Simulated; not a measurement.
Task: These are the eigenvalues of the occupied orbitals of an atom or ion with whole-number occupations (eV). Method: non-relativistic Kohn-Sham, PBE, spin-polarised, spherical densities, point nucleus; computed with a radial shooting solver on a logarithmic mesh with Libxc functionals.

1s up: -124628.4
1s down: -124628.3
2s up: -22201.27
2s down: -22200.86
2p up: -21560.60
2p down: -21560.27
3s up: -5899.439
3s down: -5898.731
3p up: -5578.583
3p down: -5577.913
3d up: -4979.046
3d down: -4978.424
4s up: -1680.856
4s down: -1680.397
4p up: -1527.179
4p down: -1526.681
4d up: -1239.166
4d down: -1238.574
4f up: -835.5971
4f down: -834.8613
5s up: -490.0852
5s down: -487.4089
5p up: -426.2535
5p down: -423.5525
5d up: -311.9829
5d down: -309.2428
6s up: -179.4760
6s down: -177.0662
5f up: -171.9175
5f down: -169.1762
6p up: -157.6376

Which element is it, and in what charge state? The configuration may be excited. Open shells, if any, are filled with parallel spins first.

Result: Z = 102, nobelium, charge +10: No10+ in [Xe] 4f14 5d9 5f12 6s2 6p1. The list shows which subshells hold electrons but not how many an open one holds; the 1s level, -4580 hartree, gives Z - s = 95.7 by -(Z - s)^2/2, which with screening narrows Z to a few neighbours, and the depths of the outer levels then fix element, charge and occupations together.

Time and hardware: the run behind this took 0.23 s on one thread (processor not recorded).
